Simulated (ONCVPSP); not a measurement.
Building the ONCV potential for nobelium (BLYP, fully relativistic).

```json
{"Element": "No (Z = 102)", "Generator": "ONCVPSP 4.0.1", "Type": "optimised norm-conserving Vanderbilt (ONCV)", "Functional": "BLYP", "Relativity": "fully relativistic", "Frozen core": "[Xe] 4f14 5d10 5f14", "Valence charge": "10", "Reference configuration": "6s2 6p6 7s2", "Partial waves": "6s+7s: rc 2.15 bohr, ncon 4, nbas 8, qcut 5 1/bohr, 2 projectors; 6p: rc 1.80 bohr, ncon 4, nbas 7, qcut 9.2 1/bohr, 2 projectors, debl 2 Ha; d scattering state at 0.16 Ha: rc 1.65 bohr, ncon 4, nbas 8, qcut 6.9 1/bohr, 2 projectors, debl 2 Ha", "Local potential": "polynomial inside 1.20 bohr (lpopt 4, dvloc0 6 Ha)", "Core correction": "none"}
```

Open shells are filled in proportion to 2j + 1.

All-electron outer shells of the reference configuration (BLYP, scalar-relativistic, ld1.x):

| shell | level (eV) | outermost node (bohr) | outermost maximum (bohr) |
| --- | --- | --- | --- |
| 6p | -25.40 | 0.73 | 1.35 |
| 5f | -5.53 | 0.36 | 0.79 |
| 7s | -4.07 | 1.45 | 3.08 |

(1) Does the generator finish with these settings?

Answers

(1) No. ONCVPSP 4.0.1 stopped with "ERROR pspot: first pseudo wave function has node, program will stop": the optimised pseudo-wave of the first projector has a node, so the radial equation cannot be inverted for a potential. It happened in the p channel.

Timing: the ONCVPSP run behind this lasted 1.1 s of wall time on one thread (processor not recorded). The command was `oncvpspr.x < No.dat > No.out`.
